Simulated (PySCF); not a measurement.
Compound: Au(CO)F, CAuFO (singlet state).
SMILES: `[O+]#[C-]->[Au][F]`

The closed-shell ground state was solved at several levels (PySCF, density fitting, gas phase). Isolated species at its PBE0-D3(BJ)/def2-SVP geometry, gas phase. Atoms past krypton carry effective core potentials; spin–orbit coupling is left out.

```csv
level,basis functions,total energy (Eh),HOMO (eV),LUMO (eV),gap (eV),dipole (D)
CAM-B3LYP/def2-SVPD,101,-348.6747,-10.51,-1.31,9.20,4.21
PBE0/pcSseg-1 (def2-TZVP on Au),91,-348.7034,-9.04,-2.27,6.77,3.87
```

Q: What might B3LYP/pcSseg-1 (def2-TZVP on Au) (91 basis functions) give for the same quantities?

A: Total energy -348.9807 Eh, HOMO -8.86 eV, LUMO -2.52 eV, gap 6.34 eV, dipole 3.75 D.

Q: Over all these levels, which gives the widest orbital gap and which the narrowest?

A: CAM-B3LYP/def2-SVPD (range-separated hybrid) has the widest, 9.20 eV, and B3LYP/pcSseg-1 (def2-TZVP on Au) (global hybrid, 20 % exact exchange) the narrowest, 6.34 eV. Functional and basis both differ between the two, so the spread mixes both effects.

Q: How far do the dipole and the HOMO energy spread over the levels?

A: The dipole runs from 3.75 to 4.21 D (mean 3.94 D) and the HOMO from -10.51 to -8.86 eV.

Wall time of the runs with 4 atoms in the input: PBE0/pcSseg-1 Au:def2-TZVP NMR shielding, 5.3 s; B3LYP/pcSseg-1 Au:def2-TZVP NMR shielding, 6.1 s; TDDFT CAM-B3LYP/def2-SVPD, 43 s. They ran on one thread (processor not recorded). Each time covers all that its run computed.
